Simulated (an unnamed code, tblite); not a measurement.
Removing and adding an electron: W(CO)6 (WC₆O₆). Charge 0, multiplicity 1. Geometry: r2SCAN-D4/def2-SVP. The unnamed code, gas phase; energy differences of separate SCF runs; the oxidised species was run as a doublet alone; the reduced species was run as a doublet alone.

Cartesian coordinates in Å:
```
W 0.000 0.000 0.000
C 1.396 -0.334 1.497
O 2.170 -0.520 2.326
C -1.397 0.334 -1.497
O -2.171 0.518 -2.326
C -1.215 0.998 1.354
O -1.888 1.551 2.103
C 1.214 -0.997 -1.355
O 1.886 -1.549 -2.105
C -0.938 -1.788 0.476
O -1.456 -2.778 0.740
C 0.939 1.788 -0.475
O 1.459 2.778 -0.738
```

In the def2 sets W takes a core potential; there is no spin–orbit coupling. The xTB rows come from tblite. HOMO above LUMO, or a gap near zero within one spin, warns that the state may not be the lowest or that an electron is smeared out.

```csv
level,−HOMO (eV),vertical IE (eV),−LUMO (eV),vertical EA (eV),HOMO–LUMO gap (eV),IE − EA (eV),remarks
GFN2-xTB,10.53,12.99,8.08,5.68,2.45,7.31,–
PBE-D4/def2-TZVP,6.39,8.82,2.92,0.67,3.47,8.15,"HOMO above zero (-1 doublet), gap within one spin near zero (-1 doublet)"
PBE0-D4/def2-TZVP,7.22,8.76,2.07,0.53,5.14,8.23,HOMO above zero (-1 doublet)
```

Question: Estimate the rows for GFN1-xTB, r2SCAN-D4/def2-TZVP.

Answer: 
| level | −HOMO (eV) | vertical IE (eV) | −LUMO (eV) | vertical EA (eV) | HOMO–LUMO gap (eV) | IE − EA (eV) | remarks |
| --- | --- | --- | --- | --- | --- | --- | --- |
| GFN1-xTB | 12.65 | 15.13 | 9.49 | 7.07 | 3.16 | 8.06 | – |
| r2SCAN-D4/def2-TZVP | 6.57 | 8.85 | 2.83 | 0.66 | 3.74 | 8.19 | HOMO above zero (-1 doublet) |

Relaxing the oxidised species (r2SCAN-D4/def2-SVP) changes its energy by -0.12 eV at PBE-D4/def2-TZVP, so the adiabatic ionisation energy to this nearest minimum is 8.70 eV. At PBE0-D4/def2-TZVP it is 8.50 eV.     A HOMO above zero means that the electron is unbound at that level or that self-interaction error raises the level; the energy of removing that electron tells which. Raw xTB energy differences between charge states are shifted by several eV; the methods need an empirical correction for them. Sets without diffuse functions give affinities that are too small.

Wall times with 13 atoms in the input: PBE-D4/def2-TZVP single point in the unnamed code (4 runs), 6.5 to 29 s each on 4 threads; r2SCAN-D4/def2-TZVP single point in the unnamed code (3 runs), 13 to 54 s each on 4 threads; PBE0-D4/def2-TZVP single point in the unnamed code (3 runs), 13 s to 5.2 min each on 4 threads. They ran on Intel Xeon 6975P-C. Each time covers all that its run computed. The hosts were shared with other jobs. The unnamed code was a development build.
